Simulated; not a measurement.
Input (PBE0/def2-QZVPP):
A basis named .json is the Basis Set Exchange file of that set.

Input:
```yaml
crystal:
  periodic: [false, false, false]
  atoms:
    - {symbol: C, position_ang: [-0.03656811, -0.45071943, -0.08291141]}
    - {symbol: F, position_ang: [-0.12060882, -1.30458171, 0.93195011]}
    - {symbol: Cl, position_ang: [-1.43146427, 0.54752801, -0.25057898]}
    - {symbol: Cl, position_ang: [1.50822239, 0.30221034, -0.21354352]}
basis:
  gaussian:
    orbitals: def2-QZVPP.json
hamiltonian:
  xc: {name: PBE0}
magnetization: {spin_polarized: true, initial_magnetization: 1}
```

End of the output:

```
integrals: 0.18 GiB planned
1086 factors; their error is unknown
mean field: 1.86 GiB planned
mean field evaluation 1: about -28787.7012 eV, gradient 1.6e1 eV
mean field evaluation 2: about -28787.1085 eV, gradient 2.2e1 eV
mean field evaluation 4: about -28788.5760 eV, gradient 8.9e-1 eV
mean field evaluation 8: about -28788.6118 eV, gradient 2.5e-1 eV
mean field evaluation 16: about -28788.6119 eV, gradient 4.5e-5 eV
mean field -28788.61187849 eV, -1057.9619729125 hartree, gradient 1.3e-5 eV, S^2 0.754329; 0 other end points of the search recorded, 0 dependent functions left out
reference -28788.61190463 eV, -1057.9619738733 hartree; 25, 24 occupied and 229, 230 virtual orbitals, 1086 factors
Total energy: -28788.61190463 eV, -1057.9619738733 hartree
```

It need not be the lowest isomer of its formula.
